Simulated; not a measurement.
Program: an electronic-structure code.

Input file:

```yaml
crystal:
  periodic: [false, false, false]
  atoms:
    - { symbol: "N", position_ang: [-1.057413, 0.359948, -0.746179] }
    - { symbol: Ge, position_ang: [0.506459, 0.443355, 0.248194] }
    - { symbol: Te, position_ang: [1.35068, -1.974556, 0.564688] }
    - { symbol: H, position_ang: [-1.508307, 1.277083, -0.859282] }
    - { symbol: H, position_ang: [-0.913045, -0.04394, -1.679308] }
    - { symbol: H, position_ang: [0.117996, 1.121127, 1.588713] }
    - { symbol: H, position_ang: [1.726919, 1.18341, -0.392068] }
    - { symbol: H, position_ang: [-0.131188, -2.423626, 1.219442] }
basis:
  gaussian: { orbitals: def2-SVP }
hamiltonian:
  xc: pbe
  dispersion: d4
neb:
  order_check: false
  images: 7
  f_tol: 0.05
  max_iterations: 6
  final_atoms:
    - { symbol: "N", position_ang: [-1.17234733, 0.58843403, -0.84083783] }
    - { symbol: Ge, position_ang: [0.2346777, 0.33046963, 0.3378345] }
    - { symbol: Te, position_ang: [0.06705292, -2.16449925, 0.99680093] }
    - { symbol: H, position_ang: [-1.35091417, 1.578585, -1.04940802] }
    - { symbol: H, position_ang: [-1.05791057, 0.08414936, -1.72767888] }
    - { symbol: H, position_ang: [-0.05169378, 1.28602909, 1.5270109] }
    - { symbol: H, position_ang: [1.68456775, 0.56301692, -0.19872805] }
    - { symbol: H, position_ang: [1.73866848, -2.32338378, 0.89920645] }
  initial_path: idpp
  optimiser: cg
```

Run as:

```bash
$ dft run input.yaml --threads 2 --pin off --max-ram 3072MiB --backend cpu --events-out ev --progress --plain --runs-dir out
```

Question: What does the program answer?

Answer: The program refused the input.

```
Error: YAML parse error: error: line 32 column 14: unknown variant `cg`, expected one of quadratic_models, fire, lbfgs
  --> <input>:32:14
   |
30 |     - { symbol: H, position_ang: [1.73866848, -2.32338378, 0.89920645] }
31 |   initial_path: idpp
32 |   optimiser: cg
   |              ^ unknown variant `cg`, expected one of quadratic_models, fire, lbfgs
```

Run time: the PBE-D4/def2-SVP path search behind this (8 atoms in its input) lasted 0.02 s of wall time on 2 threads of AMD EPYC 9R45 (Zen 5). The host was shared, so the time is rough. The program was a development build.
